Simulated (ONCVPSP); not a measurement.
**Reading a pseudo-wave (Fr (Z = 87))**

Columns: radius, all-electron u(r) and pseudo u(r) of the 6p shell (level -14.66 eV) of francium in the configuration [Xe] 4f14 5d10 6s2 6p6 7s0.5; PBE, scalar-relativistic, ONCV scheme, ONCVPSP 4.0.1.

| r (bohr) | all-electron | pseudo |
| --- | --- | --- |
| 0.148 | -0.1278 | 0.0091 |
| 0.295 | 0.2545 | 0.0361 |
| 0.443 | -0.0424 | 0.0804 |
| 0.590 | -0.3428 | 0.1401 |
| 0.738 | -0.3698 | 0.2136 |
| 0.885 | -0.2011 | 0.2965 |
| 1.033 | 0.0427 | 0.3855 |
| 1.180 | 0.2789 | 0.4741 |
| 1.328 | 0.4740 | 0.5578 |
| 1.475 | 0.6155 | 0.6300 |
| 1.623 | 0.7082 | 0.6873 |
| 1.770 | 0.7583 | 0.7259 |
| 1.918 | 0.7754 | 0.7451 |
| 2.065 | 0.7674 | 0.7451 |
| 2.213 | 0.7415 | 0.7280 |
| 2.360 | 0.7039 | 0.6972 |
| 2.508 | 0.6586 | 0.6561 |
| 2.655 | 0.6096 | 0.6091 |
| 2.802 | 0.5593 | 0.5593 |
| 2.950 | 0.5092 | 0.5092 |
| 3.098 | 0.4607 | 0.4607 |
| 3.245 | 0.4151 | 0.4151 |
| 3.393 | 0.3723 | 0.3723 |
| 3.540 | 0.3329 | 0.3329 |
| 3.688 | 0.2967 | 0.2967 |
| 3.835 | 0.2639 | 0.2639 |

Task: How many radial nodes do the two functions have?

Result: The all-electron 6p function has n − l − 1 = 4 (the table is too coarse to show those close to the nucleus); the pseudo-wave has 0, since the states of the same l below it are removed with the core.

Task: At about which radius was the pseudo-wave matched?

Result: 2.95 bohr. The columns agree to 0.0005 from 2.80 bohr on; several derivatives are matched, so the curves merge somewhat inside the radius.

Task: Is the pseudo-wave norm-conserving?

Result: Yes: the ONCV scheme keeps the norm inside the radius equal to the all-electron one, which fixes the energy derivative of the logarithmic derivative at the level.

The ONCVPSP run behind this needed 6.5 s (wall time) on one thread (processor not recorded).
